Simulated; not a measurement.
Ionisation ladder of astatine, from At+ to At4+. Each ion is in the ground configuration listed by NIST, and IE = E(next ion) - E(this ion). Method: non-relativistic Kohn-Sham, r2SCAN, spin-polarised, spherical densities, point nucleus; open shells are filled with parallel spins first (spin-orbit coupling, left out, can overturn this in heavy ions); meta-GGA in the generalised Kohn-Sham scheme; relativity is left out, which matters for an element this heavy; computed with a radial shooting solver on a logarithmic mesh with Libxc functionals.

species,configuration,E (hartree),"IE, Delta-SCF (eV)",<r> HOMO (bohr),"IE, NIST (eV)",kind,error (eV)
At+,[Hg] 6p4,-21270.9473,17.269,2.55,17.88,semi-emp.,-0.611
At2+,[Hg] 6p3,-21270.3126,28.534,2.40,26.58,semi-emp.,+1.954
At3+,[Hg] 6p2,-21269.2640,37.360,2.31,39.650,semi-emp.,-2.290
At4+,[Hg] 6p1,-21267.8911,46.255,2.23,50.390,semi-emp.,-4.135

Reference values: NIST Atomic Spectra Database (exp. = measured, semi-emp. = semi-empirical, theory = theoretical value adopted there). The ionisation energy per charge of the ion left behind rises most, in proportion, at At2+ ([Hg] 6p3), from 8.635 to 9.511 eV. Against the entries that are not theoretical the mean signed error is -2.5 % and the largest -8.2 %. Relativity is left out here, which matters for elements this heavy. Open shells are spherical and high-spin; term and fine-structure splittings are not resolved.

Cost: 5 timed runs behind this needed 0.32 to 9.7 s of wall time each (median 0.35 s), on one thread (processor not recorded).
